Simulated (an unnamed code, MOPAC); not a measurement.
Pair of molecules: NH3 (SMILES N) (first 4 atoms) with CHF3 (SMILES FC(F)F); geometry from B3LYP-D3(BJ)/def2-TZVP, rigid monomers moved along the line of their centres of mass till N1···H9 is 3.17 Å.
(charge 0, multiplicity 1):
```csv
atom,x (Å),y (Å),z (Å)
N,-0.0733,-0.1000,0.0294
H,0.7195,-0.6063,-0.3493
H,-0.9114,-0.5810,-0.2784
H,-0.0779,0.8174,-0.4029
F,1.3217,0.5336,4.6933
C,0.0986,0.1562,4.2773
F,-0.7911,1.0531,4.7416
F,-0.1810,-1.0336,4.8407
H,0.0579,0.0925,3.1879
```

Monomers are frozen at their geometry in the pair; levels with a basis set take the counterpoise correction.

Correlated levels freeze the cores. CBS(a, b) extrapolates the correlation energy as X⁻³ and adds the Hartree–Fock energy of set b. The state that AM1 reach isn't checked.

Programs: unnamed code (Gaussian orbitals); MOPAC for AM1 (differences of heats of formation). Values without a source in brackets are computed.

Estimate the interaction energy that AM1 returns for this input.

-1.7 kcal/mol

The unnamed code is a quantum-chemistry and plane-wave program.
